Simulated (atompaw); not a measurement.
# Po (Z = 84): one change to a PAW (atompaw) potential, before and after

- Element: polonium
- Generator: atompaw 4.2.0.5
- Type: PAW
- Functional: PBE
- Relativity: scalar-relativistic
- Frozen core: [Kr] 4d10 4f14
- Valence charge: 24
- Reference configuration: 5s2 5p6 5d10 6s2 6p3 (charge +1)
- Partial waves: 5s (bound): rc 1.35 bohr; 6s (bound): rc 1.35 bohr; 5p (bound): rc 1.35 bohr; 6p (bound): rc 1.35 bohr; 5d (bound): rc 1.35 bohr; 5d channel at 0.2 Ry: rc 1.30 bohr
- Local potential: bessel scheme, radius 1.30 bohr
- Core correction: smooth core density matched at 1.25 bohr
- Augmentation charge: besselshape compensation charge, radius 1.05 bohr; PAW radius 1.35 bohr; waves and projectors: custom rrkj gramschmidtortho

Change: reference 5s2 5p6 5d10 6s1 6p5.

Cutoffs: the cutoffs (Ry, on a coarse ladder) from which the occupation-weighted sum of valence levels, in a spherical-Bessel basis at the reference potential, stays within 10 and 1 mRy of its value at 400 Ry; they do not see the model core or the augmentation charge, which bear on the density cutoff.

Q: What does the change do?

A: The potential gets neither clearly harder nor softer (90 Ry and 160 Ry → 90 Ry and 160 Ry); neither file shows a bound ghost.

```csv
quantity,base,changed
"cutoff, loose",90 Ry,90 Ry
"cutoff, tight",160 Ry,160 Ry
loose cutoff by channel (10 mRy a level),"s 45 Ry, p 60 Ry, d 50 Ry","s 45 Ry, p 55 Ry, d 50 Ry"
bound ghosts,none,none
s: phases at 1.35 bohr within 0.05 rad from the reference energy up to (Ry; the scan ends near 5),3.4,3.0
p: phases at 1.35 bohr within 0.05 rad from the reference energy up to (Ry; the scan ends near 5),to the end of the scan,to the end of the scan
d: phases at 1.35 bohr within 0.05 rad from the reference energy up to (Ry; the scan ends near 5),to the end of the scan,to the end of the scan
lowest overlap eigenvalue by channel,"s 0.11, p 0.14, d 0.39","s 0.11, p 0.15, d 0.33"
```

 The cutoffs see the waves, projectors and local potential, not the compensation charge or the core.

Timing: of two timed runs behind this, the shorter took 7.4 s of wall time and the longer 11 s, on one thread (processor not recorded).
